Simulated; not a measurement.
Results of a calculation; reference values are marked as such.
Mn3+, 22 electrons, occupied as [Ne] 3p6 3d4 4s2 (not the ground configuration). Code: a radial shooting solver on a logarithmic mesh with Libxc functionals. Model: scalar-relativistic Kohn-Sham, BLYP, spin-unpolarised, spherical densities, point nucleus.

X-ray form factor f0, the Fourier transform of the density (f0(0) = 22):

| sin(theta)/lambda (1/angstrom) | f0 (electrons) |
|---|---|
| 0.05 | 21.633 |
| 0.1 | 20.637 |
| 0.15 | 19.263 |
| 0.2 | 17.769 |
| 0.25 | 16.323 |
| 0.3 | 14.997 |
| 0.4 | 12.716 |
| 0.5 | 10.860 |
| 0.6 | 9.398 |
| 0.8 | 7.483 |
| 1 | 6.372 |
| 1.25 | 5.351 |
| 1.5 | 4.435 |
| 2 | 2.943 |

Cost: the run behind this took 0.06 s on one thread (processor not recorded).
